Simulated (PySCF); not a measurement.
## 29Si chemical shifts

No relativistic terms, no solvent model, equivalent nuclei averaged, single conformer. Shieldings: GIAO PBE0/pcSseg-1; geometry: GFN2-xTB; PySCF 2.14.

Shieldings were converted by a linear fit to measured shifts: 29Si: δ = 279.94 − 0.822σ (rms 8.9 ppm, 72 shifts, 25.8 ppm with the 6 outliers that the fit left out vs TMS, solution or neat liquid). Occasional misses reach two or three times the rms, and more in compound classes unlike the fitted ones.

Problem. Give the 29Si shifts of `F[Si@@H]1C[C@]2(F)CC[C@H]1S2`, `C=C[SiH2][C@@H]1S[C@H]1C(F)F`.

Solution. 
```json
{"compound": "F[Si@@H]1C[C@]2(F)CC[C@H]1S2", "environment": "silicon bonded to 2 C, F, H, in a 5-membered ring", "δ (ppm)": "-8.8"}
{"compound": "C=C[SiH2][C@@H]1S[C@H]1C(F)F", "environment": "silicon bonded to 2 C, 2 H", "δ (ppm)": "-36.5"}
```

Problem. Match the shifts -7.7, -27.0, -41.1, -53.1, -66.0 ppm to `FC1=C[C@@H](F)[SiH2]CCS1`, `F[C@@H]1C[C@@]1(F)[C@H]1C[SiH2]S1`, `F[C@@H]1CSC=CC[Si@H]1F`, `FC(F)CCSC[SiH3]`, `C=CC(=C)/C=N/[SiH2]P`.

Solution. -7.7: F[C@@H]1CSC=CC[Si@H]1F (silicon bonded to 2 C, F, H, in a 7-membered ring); -27.0: F[C@@H]1C[C@@]1(F)[C@H]1C[SiH2]S1 (silicon bonded to C, S, 2 H, in a 4-membered ring); -41.1: C=CC(=C)/C=N/[SiH2]P (silicon bonded to N, P, 2 H); -53.1: FC1=C[C@@H](F)[SiH2]CCS1 (silicon bonded to 2 C, 2 H, in a 7-membered ring); -66.0: FC(F)CCSC[SiH3] (silicon bonded to C, 3 H).

Timing: 7 timed runs behind this (PBE0/pcSseg-1 NMR shielding; inputs of 17 to 18 atoms) needed 46 to 87 s of wall time each (median 72 s), on one thread of Arm Neoverse N1 or Arm Neoverse V1. The hosts were shared, so the times are rough.
